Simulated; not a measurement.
The cluster BiC₈⁺. Charge 1, multiplicity 1. Geometry PBE-D4/def2-SVP; atoms count from 1.

```
atom   x (Å)   y (Å)   z (Å)
 Bi1  -2.948   1.006   1.498
  C2   0.716  -1.550  -0.062
  C3  -0.968   1.145   0.517
  C4   1.078   1.061  -1.064
  C5  -0.284  -1.266   0.650
  C6   0.132   1.396  -0.292
  C7  -1.171  -0.204   0.871
  C8   1.595  -0.184  -1.226
  C9   1.849  -1.406  -0.891
```

In the def2 sets Bi takes a core potential; there is no spin–orbit coupling. The restricted singlet is unstable towards broken spin symmetry in Hartree–Fock (as tested in another run); at PBE0-D4/def2-TZVP this wasn't settled. Another isomer (singlet) lies 0.80 eV lower at PBE0-D4/def2-TZVP; other spin states weren't run for this one.

Estimate the Mulliken populations from the PBE0/def2-TZVP orbitals of the program.


```csv
atom,charge (e)
Bi1,0.91
C2,0.07
C3,-0.06
C4,0.10
C5,-0.13
C6,-0.06
C7,0.03
C8,0.18
C9,-0.03
```
Mulliken values depend strongly on the basis.

And the Mayer bond orders between heavy atoms (over 0.3)?

Bi1–C3 1.06 (2.21 Å); Bi1–C7 1.03 (2.24 Å); C2–C5 2.25 (1.26 Å); C2–C9 1.05 (1.41 Å); C3–C6 1.22 (1.39 Å); C3–C7 1.28 (1.41 Å); C4–C6 2.21 (1.27 Å); C4–C8 1.36 (1.36 Å); C5–C7 1.18 (1.40 Å); C8–C9 1.84 (1.29 Å).
